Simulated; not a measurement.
Species: Md10+. Configuration: [Rn] 5f5. All-electron calculation, Dirac Kohn-Sham, LB94 model potential, spin-unpolarised, spherical densities, finite nucleus; open shells fill j = l - 1/2 first; Fermi nuclear charge, rms radius 5.89 fm (estimated from 0.836 A^(1/3) + 0.57 fm). Program: a radial shooting solver on a logarithmic mesh with Libxc functionals.

Unscreened Slater integrals over Kohn-Sham orbitals (cm^-1). Large and small components are both included. Empty in this configuration: 5f7/2.

integral,value
"F0(6p3/2,6p3/2)",148100
"F2(6p3/2,6p3/2)",81827
"F0(6p3/2,5f5/2)",171310
"F2(6p3/2,5f5/2)",71606
"G2(6p3/2,5f5/2)",33393
"G4(6p3/2,5f5/2)",27365
"F0(6p3/2,6p1/2)",156480
"G2(6p3/2,6p1/2)",78736
"F0(6p3/2,6s1/2)",160120
"G1(6p3/2,6s1/2)",94266
"F0(6p3/2,5f7/2)",170670
"F2(6p3/2,5f7/2)",72331
"G2(6p3/2,5f7/2)",34870
"G4(6p3/2,5f7/2)",28363
"F0(5f5/2,5f5/2)",230480
"F2(5f5/2,5f5/2)",118660
"F4(5f5/2,5f5/2)",79414
"F0(5f5/2,6p1/2)",188070
"G2(5f5/2,6p1/2)",51938
"F0(5f5/2,6s1/2)",196190
"G3(5f5/2,6s1/2)",52287
"F0(5f5/2,5f7/2)",228560
"F2(5f5/2,5f7/2)",117720
"F4(5f5/2,5f7/2)",78772
"G2(5f5/2,5f7/2)",117470
"G4(5f5/2,5f7/2)",78635
"G6(5f5/2,5f7/2)",58521
"F0(6p1/2,6p1/2)",167570
"F0(6p1/2,6s1/2)",172500
"G1(6p1/2,6s1/2)",120040
"F0(6p1/2,5f7/2)",187190
"G4(6p1/2,5f7/2)",41336
"F0(6s1/2,6s1/2)",178070
"F0(6s1/2,5f7/2)",195180
"G3(6s1/2,5f7/2)",53751
"F0(5f7/2,5f7/2)",226710
"F2(5f7/2,5f7/2)",116860
"F4(5f7/2,5f7/2)",78211
"F6(5f7/2,5f7/2)",58203

The calculation behind this took 0.19 s of wall time on one thread (processor not recorded).
